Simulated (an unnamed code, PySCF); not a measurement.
CH7ClOSi3, SMILES Cl[Si@@H]1OC[SiH2][SiH2]1. Atoms are numbered in the order given.

```xyz
13

Cl     2.2109    -0.8478    -0.4553
Si     0.7094    -0.3111     0.8804
O     -0.5825    -1.3523     0.7025
C     -1.4097    -1.2630    -0.4471
Si    -2.0949     0.5285    -0.6364
Si    -0.2264     1.7168     0.1536
H      1.2176    -0.4959     2.2613
H     -0.8500    -1.5510    -1.3566
H     -2.2306    -1.9881    -0.3325
H     -3.2569     0.7238     0.2836
H     -2.5154     0.8112    -2.0423
H      0.5834     2.4017    -0.8953
H     -0.5568     2.6544     1.2684
```

Geometry: PBE0-D3(BJ)/def2-SVP. The structure was generated by enumeration; whether it is a known compound was not checked. The values are those of a single conformer.

Two levels are set side by side: PBE-D3(BJ)/def2-SVP (unnamed code) and PBE0-D3(BJ)/def2-SVP (unnamed code). Each level has its own optimised geometry; the coordinates shown are those of the second. Frequencies come from the Hessian of PySCF at each geometry. Differences are taken from unrounded values.

```
quantity                            PBE0-D3(BJ)
----------------------------------  -----------
mean bond length (Å)                      1.651
bond Cl1–Si2 (Å)                          2.080
bond Si2–O3 (Å)                           1.669
bond Si2–Si6 (Å)                          2.349
bond O3–C4 (Å)                            1.419
bond C4–Si5 (Å)                           1.927
bond Si5–Si6 (Å)                          2.351
bond Si2–H7 (Å)                           1.483
bond C4–H8 (Å)                            1.106
bond C4–H9 (Å)                            1.101
bond Si5–H10 (Å)                          1.495
bond Si5–H11 (Å)                          1.494
bond Si6–H12 (Å)                          1.492
bond Si6–H13 (Å)                          1.494
highest harmonic wavenumber (cm⁻¹)         3126
mean harmonic wavenumber (cm⁻¹)            1036
zero-point energy (kcal/mol)              48.90
```

**Question.** What does PBE-D3(BJ) give, and how far is it from PBE0-D3(BJ)? (An estimate is asked for; the answer gives what the named calculation found.)

**Answer.** 
```json
[
 {"quantity": "mean bond length (Å)", "PBE-D3(BJ)": "1.663", "PBE-D3(BJ) minus PBE0-D3(BJ)": "0.012"},
 {"quantity": "bond Cl1–Si2 (Å)", "PBE-D3(BJ)": "2.096", "PBE-D3(BJ) minus PBE0-D3(BJ)": "0.016"},
 {"quantity": "bond Si2–O3 (Å)", "PBE-D3(BJ)": "1.688", "PBE-D3(BJ) minus PBE0-D3(BJ)": "0.019"},
 {"quantity": "bond Si2–Si6 (Å)", "PBE-D3(BJ)": "2.359", "PBE-D3(BJ) minus PBE0-D3(BJ)": "0.010"},
 {"quantity": "bond O3–C4 (Å)", "PBE-D3(BJ)": "1.434", "PBE-D3(BJ) minus PBE0-D3(BJ)": "0.015"},
 {"quantity": "bond C4–Si5 (Å)", "PBE-D3(BJ)": "1.941", "PBE-D3(BJ) minus PBE0-D3(BJ)": "0.014"},
 {"quantity": "bond Si5–Si6 (Å)", "PBE-D3(BJ)": "2.359", "PBE-D3(BJ) minus PBE0-D3(BJ)": "0.008"},
 {"quantity": "bond Si2–H7 (Å)", "PBE-D3(BJ)": "1.495", "PBE-D3(BJ) minus PBE0-D3(BJ)": "0.012"},
 {"quantity": "bond C4–H8 (Å)", "PBE-D3(BJ)": "1.115", "PBE-D3(BJ) minus PBE0-D3(BJ)": "0.009"},
 {"quantity": "bond C4–H9 (Å)", "PBE-D3(BJ)": "1.110", "PBE-D3(BJ) minus PBE0-D3(BJ)": "0.009"},
 {"quantity": "bond Si5–H10 (Å)", "PBE-D3(BJ)": "1.505", "PBE-D3(BJ) minus PBE0-D3(BJ)": "0.010"},
 {"quantity": "bond Si5–H11 (Å)", "PBE-D3(BJ)": "1.505", "PBE-D3(BJ) minus PBE0-D3(BJ)": "0.011"},
 {"quantity": "bond Si6–H12 (Å)", "PBE-D3(BJ)": "1.502", "PBE-D3(BJ) minus PBE0-D3(BJ)": "0.010"},
 {"quantity": "bond Si6–H13 (Å)", "PBE-D3(BJ)": "1.504", "PBE-D3(BJ) minus PBE0-D3(BJ)": "0.010"},
 {"quantity": "highest harmonic wavenumber (cm⁻¹)", "PBE-D3(BJ)": "3030", "PBE-D3(BJ) minus PBE0-D3(BJ)": "-96"},
 {"quantity": "mean harmonic wavenumber (cm⁻¹)", "PBE-D3(BJ)": "999", "PBE-D3(BJ) minus PBE0-D3(BJ)": "-37"},
 {"quantity": "zero-point energy (kcal/mol)", "PBE-D3(BJ)": "47.14", "PBE-D3(BJ) minus PBE0-D3(BJ)": "-1.76"}
]
```

Exact exchange shortens and stiffens bonds; PBE has none. Differences between two approximate levels are no errors against the true value.
